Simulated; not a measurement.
The numbers below are computed, except where a source is named.
Species: Lv. Configuration: [Rn] 5f14 6d10 7s1.5 7p4.5 (fractional occupations, a model configuration). Level of theory: Dirac Kohn-Sham, PW91, spin-unpolarised, spherical densities, finite nucleus; open shells are shared between the two j in proportion to 2j + 1; Fermi nuclear charge, rms radius 6.12 fm (estimated from 0.836 A^(1/3) + 0.57 fm) (a radial shooting solver on a logarithmic mesh with Libxc functionals).

Normalised radial functions P(r) = r R(r) (large component), r in bohr:

```
   r/bohr * 7s1/2 (the largest magnitude, 0.847, reaches the edge; | marks zero)
 0.001338                             |  *
 0.002163                             |  *
 0.003496                             |  *
 0.005695                             | *
 0.009203                             *
  0.01487                          *  |
  0.02423                         *   |
  0.03916                            *|
  0.06328                             |    *
   0.1031                             |*
   0.1666                      *      |
   0.2692                             |    *
   0.4386                             |   *
   0.7088              *              |
    1.145                             |          *
    1.866                             |                          *
    3.016                             |           *
    4.873                             | *
    7.939                             *
```

7s1/2: eigenvalue -21.697 eV, 6 radial nodes at r = 0.00923, 0.0415, 0.109, 0.235, 0.473, 0.990 bohr, <r> = 1.96 bohr, 90 % of the charge inside 2.81 bohr.

The run behind this needed 0.25 s on one thread (processor not recorded).
